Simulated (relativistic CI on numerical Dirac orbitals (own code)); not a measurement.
**Hyperfine structure of Pa24+, mass number 231**

Calculated at this level of theory: Dirac-Coulomb-Breit CI, KLI orbitals optimised for each configuration, QED by a radiative potential, unscaled Slater integrals (own radial code, finite nucleus).

Configurations in the expansion (outside the closed core [Kr] 4d10): 4f¹⁴5s²5p⁵, 4f¹⁴5s5p⁶, 4f¹⁴5s²5p⁴5d, 4f¹⁴5s5p⁵5d, 4f¹⁴5s²5p⁴5f, 4f¹³5s²5p⁶, 4f¹⁴5s5p⁵5f, 4f¹⁴5s²5p⁴5g, 4f¹⁴5p⁶5d, 4f¹⁴5s²5p⁴6s, 4f¹⁴5s5p⁴5d², 4f¹⁴5s5p⁵5g, 4f¹⁴5s²5p³5d5f, 4f¹⁴5p⁵5d², 4f¹⁴5p⁴5d³, 4f¹⁴5p⁴5d²5f, 4f¹³5p⁶5d². Double excitations out of closed p, d and f shells are left out; levels of such configurations are missing from the list, as are those of other unlisted configurations, and high levels can miss mixing partners. These lack a partner that the ground configuration has and come out too high: 4f¹⁴5s²5p⁴5g, 4f¹⁴5s²5p⁴6s.

Nuclear spin I = 3/2, μ = 1.99 μN, Q = -1.72 b (tables of Stone and Pyykkö). The electronic factors are computed for point nuclear moments, without core polarisation or the Bohr-Weisskopf and QED corrections.

```json
{"Level": "4f¹⁴5s²5p⁵ ²P°3/2", "E (cm⁻¹)": "0", "A (GHz)": "38.08", "B (GHz)": "104"}
{"Level": "4f¹⁴5s²5p⁵ ²P°1/2", "E (cm⁻¹)": "489053", "A (GHz)": "511.3", "B (GHz)": ""}
{"Level": "4f¹⁴5s²5p⁴5d ²D3/2", "E (cm⁻¹)": "823313", "A (GHz)": "17.89", "B (GHz)": "-51.4"}
{"Level": "4f¹⁴5s²5p⁴5d ⁴F9/2", "E (cm⁻¹)": "852347", "A (GHz)": "20.46", "B (GHz)": "-30.4"}
{"Level": "4f¹⁴5s²5p⁴5d ²D5/2", "E (cm⁻¹)": "915585", "A (GHz)": "9.735", "B (GHz)": "-114"}
{"Level": "4f¹⁴5s5p⁶ ²S1/2", "E (cm⁻¹)": "1038342", "A (GHz)": "1213", "B (GHz)": ""}
```

Levels with J = 0, under 50 % of one LS term, or S terms without an open s electron are left out. Small factors come from cancelling terms and can be off by tens of per cent or more.

At this charge energies of transitions that change n are usually good to better than 1 %, and those within a shell (Δn = 0) to a few per cent.

(1) Give the hyperfine levels of 4f¹⁴5s²5p⁵ ²P°1/2 relative to its centre of gravity.

Results:

(1) With K = F(F + 1) − I(I + 1) − J(J + 1), E = AK/2: F = 1: -639.1, F = 2: 383.5 GHz.

LS names give the leading component of a level, which can be under half, so a name can repeat, a term be missing and a line seem to break the LS rules.

Time and hardware: the calculation behind this took 1.7 s of wall time on one thread of Intel Xeon 6975P-C (Granite Rapids). The host was shared with other jobs.
